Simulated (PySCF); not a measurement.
Isomers of C6H8N2O, one GFN2-xTB conformer each. Single-point energies are computed at PBE0/pcSseg-1 (PySCF, gas phase, no added dispersion term), electronic only.

Problem. Rank them by PBE0/pcSseg-1 energy, lowest first (kcal/mol).
A. `[CH3:1][C:2](=[O:3])/[N:4]=[CH:5]/[C:6]#[C:7][CH2:8][NH2:9]` with C1–C2–N4–C5 -114°, C7–C8–N9–H -59° and 60°
B. `[CH2:1]=[N:2][C@@H:3]1[CH:4]=[CH:5][C@H:6]1[NH:7][CH:8]=[O:9]` with C1–N2–C3–C4 134°, C5–C6–N7–C8 -158°, C6–N7–C8–O9 3°
C. `[CH3:1][O:2][c:3]1[cH:4][c:5]([CH3:6])[cH:7][n:8][n:9]1` with C1–O2–C3–C4 180°
D. `[CH3:1][c:2]1[n:3][n:4][c:5]([CH:6]2[CH2:7][CH2:8]2)[o:9]1` with N4–C5–C6–C7 -146°
E. `[CH3:1][O:2][c:3]1[cH:4][cH:5][c:6]([CH3:7])[n:8][n:9]1` with C1–O2–C3–C4 180°
F. `[CH3:1][NH:2][c:3]1[cH:4][cH:5][cH:6][n+:7]([O-:8])[cH:9]1` with C1–N2–C3–C4 179°
G. `[CH2:1]=[CH:2][c:3]1[n:4][nH:5][cH:6][c:7]1[O:8][CH3:9]` with C1–C2–C3–N4 0°, C6–C7–O8–C9 0°
H. `[CH3:1][CH2:2][O:3][c:4]1[cH:5][n:6][cH:7][cH:8][n:9]1` with C1–C2–O3–C4 180°, C2–O3–C4–C5 180° (2-ethoxypyrazine)
I. `[CH3:1][c:2]1[cH:3][n:4][n:5]([CH3:6])[c:7]1[CH:8]=[O:9]` with N5–C7–C8–O9 0°

Solution. H (0.0), I (3.7), E (17.2), C (17.7), D (20.2), G (30.2), F (33.1), B (41.0), A (50.5).

As drawn, the lowest has an aromatic ring, which the highest lacks; the highest has a C=O bond, a C≡C bond and a C=N bond, which the lowest lacks. Neighbours under 2.5 kcal/mol apart (COc1ccc(C)nn1 and COc1cc(C)cnn1) can change places with a better method, another conformer or zero-point energy. GFN2-xTB itself gives, in the same order: 0.0, 4.5, 10.1, 9.9, 7.3, 24.5, 28.5, 49.7, 57.5. Both levels put the same isomer lowest; measured from each level's own lowest isomer, the values differ by up to 12.9 kcal/mol (Cc1nnc(C2CC2)o1: 7.3 against 20.2).

Problem. Which frontier levels, dipoles and rotational constants go with these structures?

Solution. 
```json
{"SMILES": "CCOc1cnccn1", "HOMO (eV, PBE0/pcSseg-1)": "-7.10", "LUMO (eV)": "-1.23", "dipole (D)": "1.90", "A, B, C (MHz)": "5225, 973.4, 829.0"}
{"SMILES": "Cc1cnn(C)c1C=O", "HOMO (eV, PBE0/pcSseg-1)": "-7.35", "LUMO (eV)": "-1.72", "dipole (D)": "1.91", "A, B, C (MHz)": "2374, 1717, 1009"}
{"SMILES": "COc1ccc(C)nn1", "HOMO (eV, PBE0/pcSseg-1)": "-6.57", "LUMO (eV)": "-1.25", "dipole (D)": "2.46", "A, B, C (MHz)": "4822, 1084, 894.7"}
{"SMILES": "COc1cc(C)cnn1", "HOMO (eV, PBE0/pcSseg-1)": "-6.56", "LUMO (eV)": "-1.13", "dipole (D)": "3.00", "A, B, C (MHz)": "3943, 1166, 910.0"}
{"SMILES": "Cc1nnc(C2CC2)o1", "HOMO (eV, PBE0/pcSseg-1)": "-7.21", "LUMO (eV)": "-0.17", "dipole (D)": "3.94", "A, B, C (MHz)": "4166, 1119, 952.8"}
{"SMILES": "C=Cc1n[nH]cc1OC", "HOMO (eV, PBE0/pcSseg-1)": "-6.11", "LUMO (eV)": "-0.41", "dipole (D)": "3.78", "A, B, C (MHz)": "2670, 1368, 909.9"}
{"SMILES": "CNc1ccc[n+]([O-])c1", "HOMO (eV, PBE0/pcSseg-1)": "-5.86", "LUMO (eV)": "-0.80", "dipole (D)": "5.67", "A, B, C (MHz)": "2975, 1329, 924.0"}
{"SMILES": "C=N[C@@H]1C=C[C@H]1NC=O", "HOMO (eV, PBE0/pcSseg-1)": "-6.80", "LUMO (eV)": "-0.40", "dipole (D)": "3.29", "A, B, C (MHz)": "2354, 1454, 978.9"}
{"SMILES": "CC(=O)/N=C/C#CCN", "HOMO (eV, PBE0/pcSseg-1)": "-7.27", "LUMO (eV)": "-1.90", "dipole (D)": "3.67", "A, B, C (MHz)": "4958, 530.9, 501.2"}
```

Cost: 9 timed runs behind this (PBE0/pcSseg-1 NMR shielding; inputs of 17 atoms) took 29 s to 1.7 min of wall time each (median 70 s), on one thread of various Arm Neoverse and Intel Xeon processors (where recorded). Some hosts were shared with other jobs, which can slow a run.
